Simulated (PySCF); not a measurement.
Structure problem from calculated spectra and properties.

Formula: C3H9Cl3Si2.

| Item | Value |
| --- | --- |
| 1H NMR | chemical shifts (computed TMS as zero) by class: 0.81 (3 H), 0.54 (6 H) ppm [GIAO PBE0/pcSseg-1] |
| NMR, other nuclei | isotropic shieldings of nuclei other than C and H, by class: 303 (1 Si), 326 (1 Si), 880 (2 Cl), 959 (1 Cl) ppm [GIAO PBE0/pcSseg-1] |
| 13C NMR | chemical shifts (computed TMS as zero) by class: 6.5 (1 C), 1.2 (2 C) ppm [GIAO PBE0/pcSseg-1] |
| UV, strongest line | among the 10 lowest singlet transitions: S8 at 7.57 eV (164 nm, f = 0.085) [TDDFT PBE0/def2-SVPD] |
| Triplet | lowest triplet excitation (Tamm–Dancoff): 5.39 eV [TDA PBE0/def2-SVPD] |
| UV, first state | lowest singlet excitation: 6.16 eV (201 nm, f = 0.053) [TDDFT PBE0/def2-SVPD] |
| XPS | Si2p3/2 107.2, Si2p3/2 107.9, Cl2p3/2 205.7, Cl2p3/2 205.8 (×2), C1s 290.5 (×2), C1s 290.7, Si1s 1847.0, Si1s 1847.9, Cl1s 2828.2, Cl1s 2828.4 (×2) eV [ΔSCF SCAN, pcX-2 on the ionised atom, pcseg-1 elsewhere, spin-free X2C, 2p3/2 from a spin–orbit splitting computed afterwards within the 2p shell] |
| Valence photoelectron | vertical ionisation energy: 9.41 eV [ΔSCF PBE0/def2-SVPD] |
| Rotational structure | rotational constants A, B, C: 1.005, 0.619, 0.543 GHz [PBE0-D3(BJ)/def2-SVP] |
| Dipole | 1.88 D [PBE0/def2-SVPD] |

Electronic properties: PySCF, gas phase, density fitting. Levels stand in brackets. One conformer (not necessarily the lowest) at the PBE0-D3(BJ)/def2-SVP geometry, without solvent, vibrations or thermal averaging. NMR values are class means; diastereotopic atoms form classes of their own.

Task: Propose a structure and show how it fits.

Result: Numbering: `[CH3:1][Si:2]([CH3:3])([Cl:4])[Si:5]([CH3:6])([Cl:7])[Cl:8]`. Its formula, C3H9Cl3Si2, gives 0 degrees of unsaturation, so no ring and no π bond. 3 carbons fall into 2 classes; from least to most shielded: Si-methyl carbon [C6] (6.5 ppm), Si-methyl carbon [C1/C3] (1.2 ppm, 2 C). Hydrogen classes from least to most shielded: 3 H on an Si-methyl carbon, C6 (0.81 ppm, a mean of values up to 0.5 ppm apart in this geometry), 6 H on 2 Si-methyl carbons, C1/C3 (0.54 ppm, a mean of values up to 0.6 ppm apart in this geometry). The other shieldings belong to: 303 ppm, chlorine-bound silicon [Si5]; 326 ppm, chlorine-bound silicon [Si2]; 880 ppm, silicon-bound chlorine [Cl7/Cl8]; 959 ppm, silicon-bound chlorine [Cl4]. The core levels belong to: Si2p3/2 107.2 eV, chlorine-bound silicon [Si2]; Si2p3/2 107.9 eV, chlorine-bound silicon [Si5]; Cl2p3/2 205.7 eV, silicon-bound chlorine [Cl4]; Cl2p3/2 205.8 eV, silicon-bound chlorine [Cl7/Cl8]; C1s 290.5 eV, Si-methyl carbon [C1/C3]; C1s 290.7 eV, Si-methyl carbon [C6]; Si1s 1847.0 eV, chlorine-bound silicon [Si2]; Si1s 1847.9 eV, chlorine-bound silicon [Si5]; Cl1s 2828.2 eV, silicon-bound chlorine [Cl4]; Cl1s 2828.4 eV, silicon-bound chlorine [Cl7/Cl8]. One atom of each topological class was ionised and stands for its class. S1 is mainly HOMO→LUMO (weight 0.97); the largest Löwdin shares of the orbital it empties are 0.19 on each of 2 atoms of one kind (chlorine-bound silicon), 0.15 on a silicon-bound chlorine and 0.13 on a silicon-bound chlorine, of the orbital it fills 0.23 on a chlorine-bound silicon, 0.19 on a chlorine-bound silicon, 0.19 on a silicon-bound chlorine and 0.16 on a silicon-bound chlorine. The optimised geometry has point group C1 and is an asymmetric top. Structure: `C[Si](C)(Cl)[Si](C)(Cl)Cl`. Computed isomers that give other values at the same levels: `C[Si](C)(C)[Si](Cl)(Cl)Cl` (core binding energies: Si2p3/2 106.4, Si2p3/2 108.6, Cl2p3/2 206.0 (×3), C1s 290.4 (×3), Si1s 1846.2, Si1s 1848.7, Cl1s 2828.6 (×3) eV). The assignments are read from this structure; whether some other isomer fits the data as well wasn't checked.

The values belong to the conformer `[CH3:1][Si:2]([CH3:3])([Cl:4])[Si:5]([CH3:6])([Cl:7])[Cl:8]`: C1–Si2–Si5–C6 71°.

Timing: 5 timed runs behind this (inputs of 17 atoms) took 58 s to 9.5 min of wall time each (median 3 min), on one thread of AMD EPYC (where recorded). Among them: PBE0/pcSseg-1 NMR shielding, 58 s; TDDFT PBE0/def2-SVPD, 5.8 min; PBE0-D3(BJ)/def2-SVP geometry optimisation, 9.5 min. This isn't a like-for-like benchmark. Some hosts were shared with other jobs, which can slow a run.
